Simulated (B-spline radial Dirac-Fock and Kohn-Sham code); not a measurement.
## 6d5/2 photoionisation of Th²⁺ near threshold

System: thorium as Th²⁺, 1s2 2s2 2p6 3s2 3p6 3d10 4s2 4p6 4d10 4f14 5s2 5p6 5d10 5f1 6s2 6p6 6d1. The computed 6d5/2 threshold is 16.47 eV; without correlation, outer thresholds are uncertain by 1 to 2 eV. With an open shell the threshold is an average over the terms of the final ion.

These are calculated numbers from a B-spline atomic structure program; the model is the independent-particle Dirac-Slater model, thresholds from Dirac-Fock. Interchannel coupling and autoionising resonances are not included, so magnitudes near threshold are approximate.

| kinetic energy (eV) | σ (Mb) | β |
| --- | --- | --- |
| 1.5 | 3.30 | 0.26 |
| 1.9 | 3.21 | 0.29 |
| 2.3 | 3.09 | 0.33 |
| 2.9 | 2.95 | 0.38 |
| 3.7 | 2.79 | 0.44 |
| 4.6 | 2.59 | 0.50 |
| 5.7 | 2.37 | 0.57 |
| 7.2 | 2.12 | 0.65 |
| 9.0 | 1.84 | 0.75 |
| 11.2 | 1.55 | 0.85 |
| 14.0 | 1.24 | 0.96 |
| 17.5 | 0.948 | 1.08 |
| 21.9 | 0.677 | 1.22 |
| 27.4 | 0.451 | 1.36 |
| 34.2 | 0.277 | 1.51 |
| 42.8 | 0.156 | 1.67 |
| 53.5 | 0.0803 | 1.83 |
| 66.9 | 0.0386 | 1.96 |
| 83.7 | 0.0179 | 1.99 |
| 104.7 | 0.00851 | 1.78 |
| 130.9 | 0.00455 | 1.20 |
| 163.6 | 0.00289 | 0.37 |
| 204.6 | 0.00224 | -0.32 |
| 255.8 | 0.00210 | -0.42 |
| 319.9 | 0.00204 | -0.10 |
| 400.0 | 0.00183 | 0.27 |

The cross section shows no minimum in this range. It is largest at the lowest energy, 3.30 Mb. β ranges from -0.42 (at 255.8 eV) to 1.99.
